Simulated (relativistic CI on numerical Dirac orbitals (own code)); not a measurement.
Fm⁶²⁺: q coefficients and field-shift factors

Computed by Dirac-Coulomb-Breit CI, KLI orbitals optimised for each configuration, derivatives by finite differences, unscaled Slater integrals, QED left out (own radial code, finite nucleus).

Configuration list (outside the closed core [Ar] 3d10): 4s2.4p6.4d2, 4s2.4p6.4d.4f, 4s2.4p5.4d3, 4s2.4p6.4f2, 4s2.4p4.4d4, 4s.4p6.4d2.4f, 4p6.4d4, 4s2.4p6.4f.5s. Levels of other configurations are missing.

With x = (α/α₀)² − 1 an excitation energy changes as ω = ω₀ + qx; K = 2q/ω₀ is the relative enhancement. Terms are leading LS components, so labels can repeat. The field-shift factor is F = δν/δ⟨r²⟩ for the transition from the lowest level.

Lowest level 4s2.4p6.4d2 3F_2.

```csv
Level,ω₀ (cm⁻¹),q (cm⁻¹),F (GHz/fm²)
4s2.4p6.4d2 3P_0,107312,10690,0.477
4s2.4p6.4d2 3F_3,722775,770200,91.3
4s2.4p6.4d2 3P_2,770523,771200,92.2
4s2.4p6.4d2 3P_1,790435,774700,92.9
4s2.4p6.4d2 1G_4,795078,770900,93.8
4s2.4p6.4d2 3F_4,1484943,1.54e+06,183
4s2.4p6.4d2 1D_2,1521818,1.544e+06,185
4s2.4p6.4d2 1S_0,1623028,1.546e+06,186
4s2.4p5.4d3 3D°_2,2116332,172000,115
4s2.4p5.4d3 5D°_1,2152558,187300,121
4s2.4p5.4d3 3P°_0,2162025,170900,122
4s2.4p5.4d3 3F°_3,2177107,169700,113
4s2.4p5.4d3 5F°_3,2778766,933800,205
```

At this charge energies of transitions that change n are usually good to better than 1 %, and those within a shell (Δn = 0) to a few per cent.

Which transition from the lowest level has the largest |K|?

4s2.4p6.4d2 3F_3 at 722775 cm⁻¹, K = 2.13.
